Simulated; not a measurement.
Compare A (`OC1(F)C=C[Se]1`) with its isomer B (`F/C([SeH])=C1/CO1`).

Gas-phase electronic energies from the program, PBE0-D4/def2-TZVP geometries. CCSD(T)/CBS adds triple-zeta CCSD(T) − MP2 to the extrapolated MP2 energy (def2 sets, frozen cores). DFT in def2-TZVPP. B3LYP here is the variant with VWN-RPA as its local correlation; programs differ in this. For Se outer-core shells are correlated without core-valence functions, which leaves a few kJ/mol of doubt a bond. Scalar relativity is left out up to krypton. One conformer a species, not always the lowest.

Problem. Which is lower in electronic energy at CCSD(T)/CBS, and by how much? (An estimate is asked.)

Solution. Computed: A, by 33.0 kcal/mol.

Problem. Give E(B) − E(A) in kcal/mol with B3LYP, r2SCAN-D4, HF/def2-TZVPP, B3LYP-D4, PBE0-D4, CCSD(T)/def2-TZVPP, MP2/def2-TZVPP. (Estimate.)

Solution. The program gave: B3LYP 27.5, r2SCAN-D4 29.0, HF/def2-TZVPP 29.5, B3LYP-D4 28.7, PBE0-D4 29.4, CCSD(T)/def2-TZVPP 32.0, MP2/def2-TZVPP 33.4. None reverses the order clearly.

Largest T1 diagnostic: 0.013.

The D4 term adds +1.2 kcal/mol with B3LYP and +0.5 kcal/mol with PBE0; it sums over pairs of atoms, weighted by their polarisabilities, and B3LYP, whose exchange is more repulsive, gets the larger term. From PBE to PBE0 (25 % exact exchange), in def2-TZVPP and without D4, E(B) − E(A) moves by +1.9 kcal/mol.

Wall-clock times of runs on species here (9 atoms): PBE0-D4/def2-TZVPP single point (2 runs), 1.3 to 2.9 s each; B3LYP-D4/def2-TZVPP single point (2 runs), 1.9 to 4.7 s each; PBE0-D4/def2-TZVP relaxation (2 runs), 14 to 36 s each; CCSD(T)/def2-TZVPP single point (2 runs), 78 s to 3.8 min each. They ran on 4 threads of AMD EPYC 7B13 or AMD EPYC 9R45. The hosts were shared with other jobs. The program was a development build.
